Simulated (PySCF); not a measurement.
PySCF input for C3H8O2Si, SMILES CC(=O)C[SiH2]O, PBE/def2-TZVP. Geometry optimised at r2SCAN-D4/def2-SVP. The values are those of a single conformer.

```python
import numpy as np
from pyscf import gto, scf, dft, lo
from pyscf.data import radii
from pyscf.prop.polarizability import rks as pol

mol = gto.M(
    atom='''
    C     2.53123633    0.11547204   -0.24435409
    C     1.10294566    0.52192637    0.00618815
    O     0.58050028    1.43711650   -0.61642228
    C     0.31723409   -0.26847742    1.01855960
    Si   -1.24358805   -0.95372694    0.16411933
    O    -2.01666832    0.34888892   -0.50683892
    H     2.56937139   -0.94892947   -0.53113102
    H     2.97086756    0.73478043   -1.03646827
    H     3.11945368    0.21108404    0.68324296
    H     0.91465968   -1.04337823    1.52386787
    H    -0.07122072    0.43282013    1.77873116
    H    -0.81378999   -1.97225783   -0.84539949
    H    -2.13130848   -1.60710251    1.16476333
    H    -1.36695257    1.04359104   -0.73154965
    ''',
    basis='def2-TZVP',
    charge=0,
    spin=0,
    max_memory=1600,
    verbose=4,
)
mf = dft.RKS(mol, xc='pbe').density_fit(auxbasis='def2-universal-jkfit')
mf.grids.level = 3
mf.conv_tol = 1e-10
mf.max_cycle = 100
mf.kernel()
mf.analyze()

# [left out here: the lines that compute and print the populations, bond orders and multipoles]
```

Log of the run:

```
PySCF version 2.14.0

[INPUT] verbose = 4
[INPUT] num. atoms = 14
[INPUT] num. electrons = 56
[INPUT] charge = 0
[INPUT] spin (= nelec alpha-beta = 2S) = 0
[INPUT] symmetry False subgroup None
[INPUT] Mole.unit = angstrom
[INPUT] Symbol           X                Y                Z      unit          X                Y                Z       unit  Magmom
[INPUT]  1 C      2.531236330000   0.115472040000  -0.244354090000 AA    4.783343420249   0.218210530645  -0.461762307517 Bohr   0.0
[INPUT]  2 C      1.102945660000   0.521926370000   0.006188150000 AA    2.084265227678   0.986297896488   0.011693908718 Bohr   0.0
[INPUT]  3 O      0.580500280000   1.437116500000  -0.616422280000 AA    1.096986544433   2.715756594094  -1.164869286280 Bohr   0.0
[INPUT]  4 C      0.317234090000  -0.268477420000   1.018559600000 AA    0.599485547476  -0.507348794430   1.924798685547 Bohr   0.0
[INPUT]  5 Si    -1.243588050000  -0.953726940000   0.164119330000 AA   -2.350040826282  -1.802282714219   0.310140585447 Bohr   0.0
[INPUT]  6 O     -2.016668320000   0.348888920000  -0.506838920000 AA   -3.810950808887   0.659304506695  -0.957786748070 Bohr   0.0
[INPUT]  7 H      2.569371390000  -0.948929470000  -0.531131020000 AA    4.855408239393  -1.793216809829  -1.003692164061 Bohr   0.0
[INPUT]  8 H      2.970867560000   0.734780430000  -1.036468270000 AA    5.614126040755   1.388533774390  -1.958641167102 Bohr   0.0
[INPUT]  9 H      3.119453680000   0.211084040000   0.683242960000 AA    5.894913113467   0.398891024867   1.291142070937 Bohr   0.0
[INPUT] 10 H      0.914659680000  -1.043378230000   1.523867870000 AA    1.728456292382  -1.971699099033   2.879692924324 Bohr   0.0
[INPUT] 11 H     -0.071220720000   0.432820130000   1.778731160000 AA   -0.134587655194   0.817911506899   3.361314741630 Bohr   0.0
[INPUT] 12 H     -0.813789990000  -1.972257830000  -0.845399490000 AA   -1.537840204013  -3.727027145729  -1.597573501947 Bohr   0.0
[INPUT] 13 H     -2.131308480000  -1.607102510000   1.164763330000 AA   -4.027589314163  -3.036983598001   2.201083693636 Bohr   0.0
[INPUT] 14 H     -1.366952570000   1.043591040000  -0.731549650000 AA   -2.583165982570   1.972101251650  -1.382428485021 Bohr   0.0

nuclear repulsion = 303.593450947369
number of shells = 100
number of NR pGTOs = 357
number of NR cGTOs = 240
basis = def2-TZVP
ecp = {}


[settings echo left out]
init E= -559.083679894073
  HOMO = -0.329475746275186  LUMO = -0.118840456496066  gap/eV = 5.73168
cycle= 1 E= -558.498534929951  delta_E= 0.585  |g|= 1.22  |ddm|= 2.81
  HOMO = -0.0401400353896837  LUMO = 0.00497504651132026  gap/eV = 1.22764
cycle= 2 E= -556.795268253632  delta_E=  1.7  |g|= 3.05  |ddm|= 13.2
  HOMO = -0.22535020755894  LUMO = -0.063278801462225  gap/eV = 4.41019
cycle= 3 E= -558.717076244053  delta_E= -1.92  |g|= 0.48  |ddm|= 12.8
  HOMO = -0.224670383101241  LUMO = -0.0774454099394859  gap/eV = 4.00620
cycle= 4 E= -558.761509975398  delta_E= -0.0444  |g|= 0.255  |ddm|= 0.534
  HOMO = -0.230640382063518  LUMO = -0.0784227784960052  gap/eV = 4.14205
cycle= 5 E= -558.771723147921  delta_E= -0.0102  |g|= 0.127  |ddm|= 0.225
  HOMO = -0.222702470406601  LUMO = -0.074145611479139  gap/eV = 4.04244
cycle= 6 E= -558.774692225239  delta_E= -0.00297  |g|= 0.0233  |ddm|= 0.115
  HOMO = -0.224557371652705  LUMO = -0.0747529523982493  gap/eV = 4.07639
cycle= 7 E= -558.774823316501  delta_E= -0.000131  |g|= 0.00605  |ddm|= 0.0354
  HOMO = -0.224518868796683  LUMO = -0.0746284942785849  gap/eV = 4.07872
cycle= 8 E= -558.774830613386  delta_E= -7.3e-06  |g|= 0.00216  |ddm|= 0.00582
  HOMO = -0.224565592662195  LUMO = -0.074655067975236  gap/eV = 4.07927
cycle= 9 E= -558.774831632717  delta_E= -1.02e-06  |g|= 0.000504  |ddm|= 0.00188
  HOMO = -0.224591278553733  LUMO = -0.0746702455233788  gap/eV = 4.07956
cycle= 10 E= -558.774831690837  delta_E= -5.81e-08  |g|= 0.000125  |ddm|= 0.000618
  HOMO = -0.224588538416837  LUMO = -0.0746632819423851  gap/eV = 4.07967
cycle= 11 E= -558.774831693849  delta_E= -3.01e-09  |g|= 4.72e-05  |ddm|= 0.00014
  HOMO = -0.224592464341859  LUMO = -0.0746681674242566  gap/eV = 4.07965
cycle= 12 E= -558.774831694363  delta_E= -5.15e-10  |g|= 1.19e-05  |ddm|= 5.98e-05
  HOMO = -0.22459003028609  LUMO = -0.0746654815914596  gap/eV = 4.07965
cycle= 13 E= -558.774831694374  delta_E= -1.09e-11  |g|= 1.01e-05  |ddm|= 2.6e-05
  HOMO = -0.224590816015798  LUMO = -0.0746664881391013  gap/eV = 4.07965
cycle= 14 E= -558.774831694401  delta_E= -2.68e-11  |g|= 1.29e-06  |ddm|= 9.91e-06
  HOMO = -0.224590640601622  LUMO = -0.0746663657208018  gap/eV = 4.07965
Extra cycle  E= -558.774831694399  delta_E= 1.82e-12  |g|= 2.7e-06  |ddm|= 3.35e-06
converged SCF energy = -558.774831694399
**** SCF Summaries ****
Total Energy =                        -558.774831694399381
Nuclear Repulsion Energy =             303.593450947369263
One-electron Energy =                -1371.105507331755689
Two-electron Energy =                  508.737224689987102
[...]
pop of  2 O 4dz^2         0.00007
pop of  2 O 4dxz          0.00008
pop of  2 O 4dx2-y2       0.00010
pop of  2 O 4f-3          0.00007
pop of  2 O 4f-2          0.00028
pop of  2 O 4f-1          0.00008
pop of  2 O 4f+0          0.00012
pop of  2 O 4f+1          0.00005
pop of  2 O 4f+2          0.00013
pop of  2 O 4f+3          0.00019
pop of  3 C 1s            1.99985
pop of  3 C 2s            1.07346
pop of  3 C 3s            0.00170
pop of  3 C 4s            0.00258
pop of  3 C 5s            0.00022
pop of  3 C 2px           1.17469
pop of  3 C 2py           1.12885
pop of  3 C 2pz           1.10897
pop of  3 C 3px           0.00245
pop of  3 C 3py           0.00303
pop of  3 C 3pz           0.00262
pop of  3 C 4px           0.00072
pop of  3 C 4py           0.00063
pop of  3 C 4pz           0.00057
pop of  3 C 3dxy          0.00124
pop of  3 C 3dyz          0.00122
pop of  3 C 3dz^2         0.00057
pop of  3 C 3dxz          0.00085
pop of  3 C 3dx2-y2       0.00065
pop of  3 C 4dxy          0.00042
pop of  3 C 4dyz          0.00052
pop of  3 C 4dz^2         0.00016
pop of  3 C 4dxz          0.00033
pop of  3 C 4dx2-y2       0.00043
pop of  3 C 4f-3          0.00018
pop of  3 C 4f-2          0.00129
pop of  3 C 4f-1          0.00021
pop of  3 C 4f+0          0.00004
pop of  3 C 4f+1          0.00006
pop of  3 C 4f+2          0.00028
pop of  3 C 4f+3          0.00012
pop of  4 Si 1s           1.99998
pop of  4 Si 2s           1.99957
pop of  4 Si 3s           1.01129
pop of  4 Si 4s           0.00468
pop of  4 Si 5s           0.00036
pop of  4 Si 2px          1.99979
pop of  4 Si 2py          1.99979
pop of  4 Si 2pz          1.99979
pop of  4 Si 3px          0.66000
pop of  4 Si 3py          0.62869
pop of  4 Si 3pz          0.76038
pop of  4 Si 4px          0.00985
pop of  4 Si 4py          0.00984
pop of  4 Si 4pz          0.00919
pop of  4 Si 5px          0.00115
pop of  4 Si 5py          0.00123
pop of  4 Si 5pz          0.00087
pop of  4 Si 6px          0.00014
pop of  4 Si 6py          0.00016
pop of  4 Si 6pz          0.00011
pop of  4 Si 3dxy         0.00811
pop of  4 Si 3dyz         0.01215
pop of  4 Si 3dz^2        0.00890
pop of  4 Si 3dxz         0.00826
pop of  4 Si 3dx2-y2      0.00776
pop of  4 Si 4dxy         0.00287
pop of  4 Si 4dyz         0.00291
pop of  4 Si 4dz^2        0.00059
pop of  4 Si 4dxz         0.00241
pop of  4 Si 4dx2-y2      0.00176
pop of  4 Si 4f-3         0.00023
pop of  4 Si 4f-2         0.00095
pop of  4 Si 4f-1         0.00037
pop of  4 Si 4f+0         0.00028
pop of  4 Si 4f+1         0.00016
pop of  4 Si 4f+2         0.00081
pop of  4 Si 4f+3         0.00039
pop of  5 O 1s            1.99993
pop of  5 O 2s            1.64581
pop of  5 O 3s            0.00201
pop of  5 O 4s            0.00121
pop of  5 O 5s            0.00008
pop of  5 O 2px           1.71192
pop of  5 O 2py           1.52296
pop of  5 O 2pz           1.81725
pop of  5 O 3px           0.00351
pop of  5 O 3py           0.00427
pop of  5 O 3pz           0.00610
pop of  5 O 4px           0.00079
pop of  5 O 4py           0.00066
pop of  5 O 4pz           0.00027
pop of  5 O 3dxy          0.00413
pop of  5 O 3dyz          0.00125
pop of  5 O 3dz^2         0.00227
pop of  5 O 3dxz          0.00272
pop of  5 O 3dx2-y2       0.00217
pop of  5 O 4dxy          0.00031
pop of  5 O 4dyz          0.00025
pop of  5 O 4dz^2         0.00032
pop of  5 O 4dxz          0.00026
pop of  5 O 4dx2-y2       0.00029
pop of  5 O 4f-3          0.00005
pop of  5 O 4f-2          0.00023
pop of  5 O 4f-1          0.00020
pop of  5 O 4f+0          0.00015
pop of  5 O 4f+1          0.00009
pop of  5 O 4f+2          0.00009
pop of  5 O 4f+3          0.00022
pop of  6 H 1s            0.85252
pop of  6 H 2s            0.00399
pop of  6 H 3s            0.00251
pop of  6 H 2px           0.00011
pop of  6 H 2py           0.00056
pop of  6 H 2pz           0.00011
pop of  7 H 1s            0.85240
pop of  7 H 2s            0.00564
pop of  7 H 3s            0.00281
pop of  7 H 2px           0.00012
pop of  7 H 2py           0.00022
pop of  7 H 2pz           0.00032
pop of  8 H 1s            0.85219
pop of  8 H 2s            0.00408
pop of  8 H 3s            0.00252
pop of  8 H 2px           0.00029
pop of  8 H 2py           0.00008
pop of  8 H 2pz           0.00039
pop of  9 H 1s            0.86324
pop of  9 H 2s            0.00341
pop of  9 H 3s            0.00241
pop of  9 H 2px           0.00023
pop of  9 H 2py           0.00038
pop of  9 H 2pz           0.00021
pop of  10 H 1s           0.83608
pop of  10 H 2s           0.00446
pop of  10 H 3s           0.00264
pop of  10 H 2px          0.00023
pop of  10 H 2py          0.00025
pop of  10 H 2pz          0.00033
pop of  11 H 1s           1.11364
pop of  11 H 2s           0.00338
pop of  11 H 3s           0.00154
pop of  11 H 2px          0.00034
pop of  11 H 2py          0.00161
pop of  11 H 2pz          0.00228
pop of  12 H 1s           1.09073
pop of  12 H 2s           0.00350
pop of  12 H 3s           0.00093
pop of  12 H 2px          0.00167
pop of  12 H 2py          0.00066
pop of  12 H 2pz          0.00171
pop of  13 H 1s           0.63512
pop of  13 H 2s           0.00804
pop of  13 H 3s           0.00584
pop of  13 H 2px          0.00150
pop of  13 H 2py          0.00102
pop of  13 H 2pz          0.00150
 [note: PySCF takes these on meta-Lowdin orbitals]
 ** Mulliken atomic charges  **
charge of    0C =     -0.39002
charge of    1C =      0.37676
charge of    2O =     -0.42059
charge of    3C =     -0.50889
charge of    4Si =      0.84423
charge of    5O =     -0.73177
charge of    6H =      0.14020
charge of    7H =      0.13850
charge of    8H =      0.14045
charge of    9H =      0.13012
charge of   10H =      0.15600
charge of   11H =     -0.12277
charge of   12H =     -0.09919
charge of   13H =      0.34697
Dipole moment(X, Y, Z, Debye):  2.82409, -1.47121,  1.66183
Mulliken charges [-0.367   0.2273 -0.3156 -0.3393  0.3756 -0.4761  0.1374  0.1363  0.1372
  0.12    0.1418 -0.0579 -0.0371  0.3174] spin [0. 0. 0. 0. 0. 0. 0. 0. 0. 0. 0. 0. 0. 0.]
lowdin charges [-0.2706 -0.3911  0.1206 -0.3477  0.1614 -0.1145  0.144   0.1352  0.1425
  0.1471  0.1702 -0.0408 -0.0321  0.1758] spin [0. 0. 0. 0. 0. 0. 0. 0. 0. 0. 0. 0. 0. 0.]
meta_lowdin charges [-0.39    0.3768 -0.4206 -0.5089  0.8442 -0.7318  0.1402  0.1385  0.1405
  0.1301  0.156  -0.1228 -0.0992  0.347 ] spin [0. 0. 0. 0. 0. 0. 0. 0. 0. 0. 0. 0. 0. 0.]
IAO charges [-0.4789  0.3828 -0.4176 -0.6186  0.9945 -0.7865  0.1687  0.1705  0.1692
  0.1585  0.1863 -0.1567 -0.1305  0.3583] spin [0. 0. 0. 0. 0. 0. 0. 0. 0. 0. 0. 0. 0. 0.]
bond order C1-C2: Mayer 1.002, Wiberg (Lowdin) 1.272
bond order C1-O3: Mayer -0.031, Wiberg (Lowdin) 0.184
bond order C2-O3: Mayer 1.980, Wiberg (Lowdin) 2.562
bond order C1-C4: Mayer -0.017, Wiberg (Lowdin) 0.150
bond order C2-C4: Mayer 1.000, Wiberg (Lowdin) 1.255
bond order O3-C4: Mayer 0.001, Wiberg (Lowdin) 0.195
bond order C2-Si5: Mayer 0.061, Wiberg (Lowdin) 0.188
bond order C4-Si5: Mayer 0.922, Wiberg (Lowdin) 1.061
bond order Si5-O6: Mayer 1.265, Wiberg (Lowdin) 1.731
bond order C1-H7: Mayer 0.937, Wiberg (Lowdin) 0.875
bond order C1-H8: Mayer 0.964, Wiberg (Lowdin) 0.894
bond order C1-H9: Mayer 0.934, Wiberg (Lowdin) 0.877
bond order C4-H10: Mayer 0.923, Wiberg (Lowdin) 0.844
bond order C4-H11: Mayer 0.904, Wiberg (Lowdin) 0.809
bond order Si5-H12: Mayer 0.912, Wiberg (Lowdin) 0.925
bond order Si5-H13: Mayer 0.927, Wiberg (Lowdin) 0.927
bond order Si5-H14: Mayer 0.034, Wiberg (Lowdin) 0.117
bond order O6-H14: Mayer 0.829, Wiberg (Lowdin) 0.963
dipole / D [ 2.8241 -1.4712  1.6618] traceless quadrupole (Buckingham) / D A [[ 0.0821 -0.995  -0.3377]
 [-0.995  -2.0014  1.5095]
 [-0.3377  1.5095  1.9193]]
ESP charges [-0.6664  0.817  -0.5342 -0.8102  0.6589 -0.6309  0.1865  0.1834  0.1793
  0.2067  0.226  -0.1353 -0.0953  0.4145]
Isotropic polarizability 70.1108100707
Polarizability anisotropy 17.8435207933
```

Self-consistency was reached.
